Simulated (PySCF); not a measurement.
# ²⁹Si chemical shifts

Computational details: GFN2-xTB geometry, NMR shieldings at PBE0/pcSseg-1/GIAO, in PySCF (non-relativistic Hamiltonian, a single conformation, rapidly exchanging positions averaged, in vacuum).

Shieldings were converted by a linear fit to measured shifts: ²⁹Si (scatter 8.9 ppm rms, 25.8 ppm with the 6 outliers that the fit left out vs TMS, solution or neat liquid). A few per cent of atoms miss by over 2 rms, more outside the fitted compound classes.

Question: Give the ²⁹Si shifts of `C/C(C[SiH3])=C(/[SiH3])CF`, `CS[C@]1([SiH3])CCCSC1`, `C[C@H]1[SiH2][Si@@H](S[SiH3])[SiH2]1`, `C[Si@@H]1C[C@@H](F)C[C@H]1[SiH3]`, `O[Si]1(C[SiH3])SC=CS1`, `CC[Si@@H]1C[Si@H](C)[C@@H]1F`.

Answer: 
```
                                                      compound                                                     environment  δ (ppm)
   [CH3:1]/[C:2]([CH2:3][SiH3:4])=[C:5](/[SiH3:6])[CH2:7][F:8]                                   Si4: silicon bonded to C, 3 H    -66.7
   [CH3:1]/[C:2]([CH2:3][SiH3:4])=[C:5](/[SiH3:6])[CH2:7][F:8]                                   Si6: silicon bonded to C, 3 H    -84.3
                                         CS[C@]1([SiH3])CCCSC1                                        silicon bonded to C, 3 H    -58.6
      [CH3:1][C@H:2]1[SiH2:3][Si@@H:4]([S:5][SiH3:6])[SiH2:7]1         Si4: silicon bonded to S, 2 Si, H, in a 4-membered ring    -21.4
      [CH3:1][C@H:2]1[SiH2:3][Si@@H:4]([S:5][SiH3:6])[SiH2:7]1  Si3/7: silicon bonded to C, Si, 2 H, in a 4-membered ring (×2)    -41.7
      [CH3:1][C@H:2]1[SiH2:3][Si@@H:4]([S:5][SiH3:6])[SiH2:7]1                                   Si6: silicon bonded to S, 3 H    -55.6
[CH3:1][Si@@H:2]1[CH2:3][C@@H:4]([F:5])[CH2:6][C@H:7]1[SiH3:8]             Si2: silicon bonded to 3 C, H, in a 5-membered ring    -10.1
[CH3:1][Si@@H:2]1[CH2:3][C@@H:4]([F:5])[CH2:6][C@H:7]1[SiH3:8]                                   Si8: silicon bonded to C, 3 H    -62.7
        [OH:1][Si:2]1([CH2:3][SiH3:4])[S:5][CH:6]=[CH:7][S:8]1          Si2: silicon bonded to C, O, 2 S, in a 5-membered ring     26.6
        [OH:1][Si:2]1([CH2:3][SiH3:4])[S:5][CH:6]=[CH:7][S:8]1                                   Si4: silicon bonded to C, 3 H    -71.2
[CH3:1][CH2:2][Si@@H:3]1[CH2:4][Si@H:5]([CH3:6])[C@@H:7]1[F:8]             Si3: silicon bonded to 3 C, H, in a 4-membered ring     -9.8
[CH3:1][CH2:2][Si@@H:3]1[CH2:4][Si@H:5]([CH3:6])[C@@H:7]1[F:8]             Si5: silicon bonded to 3 C, H, in a 4-membered ring    -11.7
```

Question: Order these by ²⁹Si shift, lowest first.
A. CS[Si@@H]1C[C@H]1SC(C)C
B. CS[Si@H](C)SC1(C)CC1
C. C=C[C@@H]1C[Si@@H]1S
D. CC#CCS[SiH3]
E. C#C[SiH2]CSC

Answer: A (-83.6 ppm, silicon bonded to 2 C, S, H, in a 3-membered ring), C (-73.3 ppm, silicon bonded to 2 C, S, H, in a 3-membered ring), E (-63.4 ppm, silicon bonded to 2 C, 2 H), D (-53.8 ppm, silicon bonded to S, 3 H), B (3.8 ppm, silicon bonded to C, 2 S, H).

Run times: 11 timed runs behind this (PBE0/pcSseg-1 NMR shielding; inputs of 14 to 23 atoms) took 18 s to 1.9 min of wall time each (median 79 s), on one thread of various Arm Neoverse processors. The hosts were shared with other jobs.
